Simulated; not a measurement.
Reactions of `N=C(F)[S][GeH3]`.

Gas-phase electronic energies from the program, PBE0-D4/def2-TZVP geometries. CCSD(T)/CBS is the MP2 limit (def2-TZVPP, def2-QZVPP) plus CCSD(T) − MP2 in def2-TZVPP, frozen cores. This one scheme is used for every species, atoms too. For atomizations the MP2-based limit and the directly extrapolated one differ by several kJ/mol either way, and by 10 to 25 for some Ge, Se and Sn compounds, so smaller differences from it don't rank the levels. DFT in def2-TZVPP. B3LYP here is the variant with VWN-RPA as its local correlation; programs differ in this. Open shells (•) are unrestricted, without spin–orbit coupling. Spin–orbit coupling would lower the free atoms: a little for C, F, S; clearly for Ge. Bonds to Ge are less sure, by a few kJ/mol each and by 10 to 20 or more in all where they break to atoms, as the def2 sets lack core-valence functions. Scalar relativity is left out up to krypton. One conformer a species, not always the lowest.

```tsv
reaction	PBE0-D4 (eV)	B3LYP-D4 (eV)	ωB97M-V (eV)	CCSD(T)/CBS(def2) (eV)
`N=C(F)[S][GeH3]` + `C=N` → `C=NC(=N)F` + `[SH][GeH3]`	-0.19	-0.16	-0.16	-0.16
`N=C(F)[S][GeH3]` → C• + F• + Ge• + 4 H• + N• + S•	31.02	30.90	31.05	30.91
`N=C(F)[S][GeH3]` → `[F][Ge]1([SH])[CH2][NH]1`	-0.41	-0.30	-0.39	-0.59
`N=C(F)[S][GeH3]` + `OCS` → `OC[S][GeH3]` + `N=C(F)S`	-0.04	-0.03	0.00	-0.03
`N=C(F)[S][GeH3]` + `OB(O)O` → `OB(O)[O][GeH3]` + `N=C(F)S`	0.28	0.20	0.21	0.20
`N=C(F)[S][GeH3]` → `[F][GeH]1[NH]C[S]1`	-1.50	-1.34	-1.49	-1.64
`N=C(F)[S][GeH3]` + H–F → `[F][GeH3]` + `N=C(F)S`	0.00	-0.10	-0.08	0.00
`N=C(F)[S][GeH3]` + `CC(O)=S` → `CC(=S)[O][GeH3]` + `N=C(F)S`	0.61	0.52	0.57	0.52
`N=C(F)[S][GeH3]` + `NCS` → `SC[NH][GeH3]` + `N=C(F)S`	0.42	0.37	0.41	0.37
`N=C(F)[S][GeH3]` + `[CH3][AlH][OH]` → `[OH][AlH][CH2][GeH3]` + `N=C(F)S`	0.57	0.60	0.58	0.52
```

Largest T1 diagnostic: 0.017, for `CC(O)=S`.

Wall-clock times of runs on species here (2 to 11 atoms): PBE0-D4/def2-TZVPP single point (19 runs), 0.15 to 17 s each; B97M-V/def2-TZVPP single point (15 runs), 0.45 to 14 s each; wB97M-V/def2-TZVPP single point (19 runs), 0.55 to 41 s each; PBE0-D4/def2-TZVP relaxation (19 runs), 0.76 s to 2.3 min each; MP2/def2-QZVPP single point (16 runs), 7 to 69 s each; PBE0-D4/def2-TZVP vibrational analysis (15 runs), 1.2 s to 4.2 min each. They ran on 2 to 4 threads of various AMD EPYC, Arm Neoverse and Intel Xeon processors (where recorded). Some hosts were shared, so the times are rough. The program was a development build.
